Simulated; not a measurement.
Neutral osmium, configuration [Xe] 4f14 5d6 6s2. Calculated with a radial shooting solver on a logarithmic mesh with Libxc functionals: Dirac Kohn-Sham, PBE, spin-unpolarised, spherical densities, point nucleus; open shells fill j = l - 1/2 first.

Normalised radial functions P(r) = r R(r) (large component), r in bohr:

```
   r/bohr * 5p1/2, o 4f7/2 (the largest magnitude, 1.36, reaches the edge; | marks zero, & curves that meet)
0.0009117                             &
 0.001266                             &
 0.001743                             &
   0.0024                             &
 0.003305                             o*
 0.004588                             o*
 0.006319                             o*
 0.008702                             o *
  0.01208                             o  *
  0.01664                             o   *
  0.02291                             o    *
  0.03155                             o     *
   0.0438                             o    *
  0.06031                             |o*
  0.08306                          *  | o
   0.1153                      *      |    o
   0.1588                      *      |          o
   0.2187                             |*                o
   0.3011                             |          *            o
    0.418                             |        *                 o
   0.5757                        *    |                       o
   0.7928          *                  |               o
    1.101        *                    |        o
    1.516                *            |   o
    2.087                        *    |o
    2.874                            *o
     3.99                             &
    5.495                             &
    7.567                             &
     10.5                             &
    14.47                             &
```

5p1/2: eigenvalue -59.372 eV, 3 radial nodes at r = 0.0708, 0.210, 0.520 bohr, <r> = 1.10 bohr, 90 % of the charge inside 1.60 bohr. 4f7/2: eigenvalue -50.192 eV, 0 radial nodes, <r> = 0.561 bohr, 90 % of the charge inside 0.916 bohr.

The calculation behind this needed 0.21 s (wall time) on one thread of Arm Neoverse V2. The host was shared with other jobs.
